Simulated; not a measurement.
Reaction (substitution at a C–O bond): `COB(N)OC` + `CC(O)F` → `COC(C)F` + `COB(N)O`

Calculated with an electronic-structure code (gas phase, PBE0-D4/def2-TZVP geometries, no zero-point term in ΔE). CBS: MP2 limit from def2 TZ/QZ plus the TZ coupled-cluster correction, frozen cores. Functionals use def2-TZVPP. B3LYP here is the variant with VWN-RPA as its local correlation; programs differ in this. HSE06 is defined as in plane-wave codes. One conformer a species, not always the lowest.

```
             level  ΔE (kJ/mol)  difference from CCSD(T)/CBS
       LDA (SPW92)        -16.0                         -1.2
            PBE-D4        -14.3                          0.5
         revPBE-D4        -13.9                          0.9
           BLYP-D4        -13.5                          1.3
         r2SCAN-D4        -15.3                         -0.5
            B97M-V        -15.5                         -0.7
           PBE0-D4        -14.1                          0.7
          B3LYP-D4        -13.5                          1.3
        r2SCANh-D4        -15.1                         -0.3
        r2SCAN0-D4        -14.9                         -0.1
          HSE06-D4        -14.1                          0.7
      CAM-B3LYP-D4        -14.0                          0.8
           ωB97X-V        -14.4                          0.4
           ωB97M-V        -14.5                          0.3
            B2PLYP        -14.8                          0.0
          PBE-QIDH        -15.0                         -0.2
               PBE        -14.8                          0.0
            revPBE        -14.2                          0.6
              BLYP        -14.2                          0.6
            r2SCAN        -15.6                         -0.8
             B3LYP        -14.1                          0.7
           r2SCAN0        -15.1                         -0.3
             HSE06        -14.5                          0.3
             BHLYP        -14.0                          0.8
         CAM-B3LYP        -14.5                          0.3
           LC-ωPBE        -14.3                          0.5
       HF/def2-SVP        -13.1                          1.7
      MP2/def2-SVP        -15.8                         -1.0
     CCSD/def2-SVP        -14.7                          0.1
  CCSD(T)/def2-SVP        -15.0                         -0.2
     HF/def2-TZVPP        -13.3                          1.5
    MP2/def2-TZVPP        -15.9                         -1.1
SCS-MP2/def2-TZVPP        -15.0                         -0.2
CCSD(T)/def2-TZVPP        -15.1                         -0.3
     HF/def2-QZVPP        -13.3                          1.5
    MP2/def2-QZVPP        -15.7                         -0.9
SCS-MP2/def2-QZVPP        -14.8                          0.0
      HF/CBS(def2)        -13.2                          1.6
     MP2/CBS(def2)        -15.6                         -0.8
    CCSD/CBS(def2)        -14.4                          0.4
       CCSD(T)/CBS        -14.8                            0
```

Largest T1 diagnostic among the species: 0.011.

Leaving LDA and LC-ωPBE aside and taking each functional with its dispersion term where it has one, the values, not all of them listed here, spread over 2.1 kJ/mol, from B97M-V to BHLYP-D4.

CCSD(T)/CBS has its own doubt, a few kJ/mol and more with outer-core shells, so smaller differences from it don't rank the levels.

Wall-clock times of runs on species here (9 to 14 atoms): revPBE-D4/def2-TZVPP single point (4 runs), 1.4 to 7.5 s each; PBE0-D4/def2-TZVPP single point (4 runs), 2 to 10 s each; B3LYP-D4/def2-TZVPP single point (4 runs), 3 to 9.6 s each; r2SCAN-D4/def2-TZVPP single point (4 runs), 3.5 to 15 s each; wB97M-V/def2-TZVPP single point (4 runs), 8 to 25 s each; CCSD(T)/def2-TZVPP single point (4 runs), 2.1 to 4.2 min each. They ran on 2 to 8 threads of Arm Neoverse V1 or Intel Xeon at 2.5 GHz (where recorded). Some hosts were shared, so the times are rough. The program was a development build.
